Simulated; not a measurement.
Input:

```yaml
crystal:
  periodic: [false, false, false]
  atoms:
    - { symbol: Si, position_ang: [-0.408877, -0.095152, -0.49011] }
    - { symbol: Cl, position_ang: [1.446992, -1.036263, 0.670932] }
    - { symbol: F, position_ang: [-0.560536, -1.58933, -1.098267] }
    - { symbol: F, position_ang: [-1.970737, 0.150952, -0.165489] }
    - { symbol: H, position_ang: [0.183821, 0.723698, -1.556162] }
    - { symbol: H, position_ang: [1.239942, 0.249187, 1.342664] }
    - { symbol: Br, position_ang: [0.069294, 1.596909, 1.296431] }
magnetization:
  spin_polarized: true
basis:
  gaussian: { orbitals: def2-SVP }
hamiltonian:
  xc: pbe0
  dispersion: d4
md:
  timestep: 0.5
  n_steps: 200
  ensemble: nve
  temperature: 100.0
  initial_velocities: maxwell_boltzmann
  seed: 3995
```

Launched with:

```bash
$ dft run input.yaml --threads 4 --pin off --max-ram 5120MiB --backend cpu --events-out ev --progress --plain --runs-dir out
```

Hardware: 4 threads of Arm Neoverse N1 (shared host).

Problem. Roughly how long does this run take, and how much memory?

Solution. 14 min, with a peak of 0.39 GiB, for 201 ionic steps.
